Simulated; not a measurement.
All-electron atom: Ts in [Rn] 5f14 6d10 7s2 7p4.75 7d0.25 (fractional occupations, a model configuration).

All-electron calculation, Dirac Kohn-Sham, PW91, spin-unpolarised, spherical densities, finite nucleus; open shells fill j = l - 1/2 first; Fermi nuclear charge, rms radius 6.13 fm (estimated from 0.836 A^(1/3) + 0.57 fm). Program: a radial shooting solver on a logarithmic mesh with Libxc functionals.

Energy parts (eV):
| part | energy |
|---|---|
| total | -1456629.46 |
| kinetic | 2198742.74 |
| electron-nucleus | -4143561.69 |
| Hartree | 509266.04 |
| exchange-correlation | -21076.54 |

Orbitals (lengths in bohr, moments of r in powers of bohr; <r^-3> diverges for s and p1/2):
orbital  occ.  eigenvalue (eV)   <r^-3>  small-component weight
1s1/2       2        -216214.2        -                2.31e-01
2s1/2       2        -44944.33        -                5.77e-02
2p1/2       2        -44038.56        -                5.89e-02
2p3/2       4        -30009.41    88100                4.27e-02
3s1/2       2        -12178.80        -                2.03e-02
3p1/2       2        -11685.81        -                2.06e-02
3p3/2       4        -8266.905    24490                1.57e-02
3d3/2       4        -7445.874     4452                1.56e-02
3d5/2       6        -6898.035     2837                1.47e-02
4s1/2       2        -3567.041        -                8.03e-03
4p1/2       2        -3313.868        -                8.00e-03
4p3/2       4        -2325.142     7337                6.14e-03
4d3/2       4        -1921.510     1316                5.90e-03
4d5/2       6        -1770.448    805.4                5.54e-03
4f5/2       6        -1242.749    222.3                5.17e-03
4f7/2       8        -1197.659    199.3                5.02e-03
5s1/2       2        -975.4987        -                3.13e-03
5p1/2       2        -857.8037        -                3.03e-03
5p3/2       4        -565.3289     2167                2.26e-03
5d3/2       4        -391.3893    357.0                2.01e-03
5d5/2       6        -351.4660    213.8                1.87e-03
6s1/2       2        -203.7595        -                1.01e-03
6p1/2       2        -158.0964        -                9.14e-04
5f5/2       6        -143.2168    46.53                1.45e-03
5f7/2       8        -134.0679    41.06                1.39e-03
6p3/2       4         -89.7264    477.8                6.06e-04
6d3/2       4         -34.8536    57.66                4.11e-04
6d5/2       6         -28.6189    32.68                3.62e-04
7s1/2       2         -24.8296        -                2.03e-04
7p1/2       2         -13.4256        -                1.45e-04
7p3/2    2.75          -5.6636    44.32                6.80e-05
7d3/2    0.25          -0.2713  0.09215                1.46e-06

The highest occupied level is 7d3/2 at -0.271 eV. The electron density at the nucleus is 5.551e+07 e/bohr^3. The density falls to 0.001 e/bohr^3 at r = 4.78 bohr.

Empty levels of this run are not shown, since the potential may be unsettled where no density lies.

The calculation behind this took 0.53 s on one thread (processor not recorded).
